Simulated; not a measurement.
SiMe2(OiPr)2 (C₈H₂₀O₂Si), relaxed as a singlet with RKS r2SCAN-D4/def2-SVP, starting from the GFN2-xTB geometry. Force threshold 0.03 eV/Å.

Start:

```xyz
31

Si    0.313    0.934   -0.135
C    -0.084    2.692    0.469
H     0.802    3.315    0.488
H    -0.498    2.682    1.473
H    -0.808    3.172   -0.182
C     0.958    0.994   -1.933
H     1.975    1.373   -1.958
H     0.359    1.643   -2.565
H     0.967    0.011   -2.396
O    -0.950   -0.091    0.017
C    -2.314    0.046   -0.296
C    -3.019   -1.234    0.148
C    -2.524    0.302   -1.785
H    -2.716    0.898    0.271
H    -2.641   -2.079   -0.421
H    -4.091   -1.148   -0.009
H    -2.828   -1.413    1.203
H    -2.062    1.244   -2.069
H    -2.068   -0.497   -2.364
H    -3.586    0.346   -2.011
O     1.453    0.378    0.876
C     1.716   -0.932    1.322
C     2.815   -0.850    2.378
C     2.123   -1.834    0.163
H     0.798   -1.330    1.775
H     3.728   -0.468    1.928
H     3.008   -1.832    2.800
H     2.514   -0.174    3.173
H     1.301   -1.910   -0.543
H     2.985   -1.411   -0.347
H     2.374   -2.826    0.528
```

| step | energy (eV) | largest force component (eV/Å) | SCF passes |
| --- | --- | --- | --- |
| 1 | -20577.5807 | 1.770 | 19 |
| 2 | -20577.7200 | 1.040 | 20 |
| 3 | -20577.7519 | 0.168 | 19 |
| 4 | -20577.7591 | 0.166 | 19 |
| 5 | -20577.7637 | 0.104 | 19 |
| 6 | -20577.7689 | 0.049 | 19 |
| 7 | -20577.7702 | 0.110 | 18 |
| 8 | -20577.7713 | 0.043 | 20 |
| 9 | -20577.7717 | 0.008 | 20 |

Force components are those of the run's own axes.

End:

```xyz
31

Si    0.3903    0.9558   -0.2348
C    -0.2094    2.6134    0.3787
H     0.6413    3.3082    0.4708
H    -0.6727    2.5241    1.3745
H    -0.9424    3.0739   -0.3037
C     1.1398    1.0865   -1.9409
H     2.0546    1.7013   -1.9179
H     0.4424    1.5438   -2.6618
H     1.4146    0.0907   -2.3240
O    -0.8380   -0.1814   -0.2270
C    -2.2411    0.0278   -0.3128
C    -2.9253   -1.2271    0.2019
C    -2.6426    0.3609   -1.7442
H    -2.5246    0.8792    0.3418
H    -2.6539   -2.0881   -0.4299
H    -4.0206   -1.1145    0.1926
H    -2.6021   -1.4427    1.2312
H    -2.1601    1.2909   -2.0857
H    -2.3328   -0.4528   -2.4199
H    -3.7326    0.4940   -1.8316
O     1.5376    0.4084    0.8384
C     1.7064   -0.9206    1.3256
C     2.7827   -0.8732    2.3962
C     2.0510   -1.8775    0.1915
H     0.7522   -1.2524    1.7824
H     3.7381   -0.5446    1.9563
H     2.9280   -1.8639    2.8544
H     2.5057   -0.1572    3.1843
H     1.2265   -1.9243   -0.5372
H     2.9657   -1.5425   -0.3250
H     2.2214   -2.8960    0.5756
```

By distances, no bond broke or formed. The bond that changes most is Si1–C6, from 1.91 to 1.87 Å (atoms count from 1).

No frequencies were taken in this run, so the end may be a saddle point.

It took 36 s on 2 threads of AMD EPYC 7R13 on a shared host and a share (18 GiB) of an NVIDIA H100 80GB HBM3, peak host memory 0.92 GiB.
